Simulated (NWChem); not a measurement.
# Al₂H₆; SMILES of its parts [AlH3].[AlH3]

```xyz
8

Al     1.2993     0.0000    -0.0429
Al    -1.2993     0.0000    -0.0429
H      0.0000     1.1580    -0.0419
H      1.9891     0.0000     1.3757
H      1.9870     0.0000    -1.4623
H      0.0000    -1.1580    -0.0419
H     -1.9891     0.0000     1.3757
H     -1.9870     0.0000    -1.4623
```
Atoms are numbered in this order, from 1.

Program: NWChem. Pople sets run with spherical d functions. Geometry: optimised at PBE0-D3(BJ)/def2-TZVP. GIAO values for the isolated, static molecule; σ is the absolute isotropic shielding.

Problem. Taking Hartree-Fock/pcSseg-2 as the yardstick, which of these has the fewest basis functions while keeping “σ Al1 (ppm)” within 5 ppm of it: Hartree-Fock/def2-SVP; Hartree-Fock/6-31G*; Hartree-Fock/6-311G**; Hartree-Fock/def2-TZVP; Hartree-Fock/IGLO-II; Hartree-Fock/IGLO-III?

Solution. Hartree-Fock/6-311G**.
```csv
level,basis functions,σ Al1 (ppm),relative time (rough)
Hartree-Fock/6-31G*,48,512.0,1
Hartree-Fock/def2-SVP,66,498.1,1
Hartree-Fock/6-311G**,88,471.2,4
Hartree-Fock/IGLO-II,106,472.2,6
Hartree-Fock/def2-TZVP,110,469.6,8
Hartree-Fock/IGLO-III,148,471.8,20
Hartree-Fock/pcSseg-2,170,468.0,20
```

The yardstick is one finite set, not the basis-set limit.
